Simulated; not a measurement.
Relaxation path of Ga2F4 (start arrangement: two monomers face to face). Level of theory: PBE-D3(BJ)/def2-TZVP, restricted as run.

```xyz
6

Ga     0.0000     0.0000    -1.7200
Ga     0.0000     0.0000     1.7200
F      1.7900     0.0000    -1.7200
F     -1.7900     0.0000    -1.7200
F      0.0000     1.7900     1.7200
F      0.0000    -1.7900     1.7200
```
Charge 0, spin multiplicity 1.

Energy above the end point at the optimiser's evaluations (trial steps that it rejected included):

(evaluation, kcal/mol): (1, 71.91); (2, 53.83); (3, 30.15); (4, 17.21); (5, 7.04); (6, 1.18); (7, 0.15); (8, 0.03); (9, 0.00); (10, 0.00)

Distances along the way (Å):

| evaluation | Ga1–Ga2 |
|---|---|
| 1 | 3.44 |
| 2 | 3.05 |
| 4 | 2.28 |
| 6 | 2.44 |
| 8 | 2.42 |
| 10 | 2.44 |

Outcome: the atoms rearrange to a network that is three-dimensional, 5 bonds (4 F with 1 neighbour, 2 Ga with 3 neighbours), SMILES [F][Ga]([F])[Ga]([F])[F]; minimum (D2d).
